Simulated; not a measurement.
Problem. The mean radii <r> (bohr) of the occupied orbitals of an atom or ion are listed with their occupations. Method: scalar-relativistic Kohn-Sham, PBE, spin-unpolarised, spherical densities, finite nucleus; Fermi nuclear charge, rms radius of each element as measured or else 0.836 A^(1/3) + 0.57 fm; computed with a radial shooting solver on a logarithmic mesh with Libxc functionals.

| orbital | occ. | <r> |
|---|---|---|
| 1s | 2 | 0.01069 |
| 2s | 2 | 0.04483 |
| 2p | 6 | 0.04412 |
| 3s | 2 | 0.1165 |
| 3p | 6 | 0.1247 |
| 3d | 10 | 0.1146 |
| 4s | 2 | 0.2489 |
| 4p | 6 | 0.2757 |
| 4d | 10 | 0.2847 |
| 4f | 14 | 0.2720 |
| 5s | 2 | 0.4966 |
| 5p | 6 | 0.5696 |
| 5d | 10 | 0.6490 |
| 6s | 2 | 1.051 |
| 6p | 6 | 1.326 |
| 5f | 14 | 0.8294 |
| 7s | 2 | 2.692 |
| 6d | 4 | 2.049 |

Name the element and its charge.

Solution. Z = 107, bohrium, charge +1: Bh+ in [Rn] 5f14 6d4 7s2. The 1s radius gives Z: for a bare nucleus <r> = (2 gamma + 1)/(2Z) with gamma = sqrt(1 - (Z/c)^2), 0.01051 bohr for Z = 107, and screening makes it slightly larger (0.01069 here). The occupations add up to 106, and the charge is Z minus that.

Run time: the run behind this needed 0.18 s (wall time) on one thread (processor not recorded).
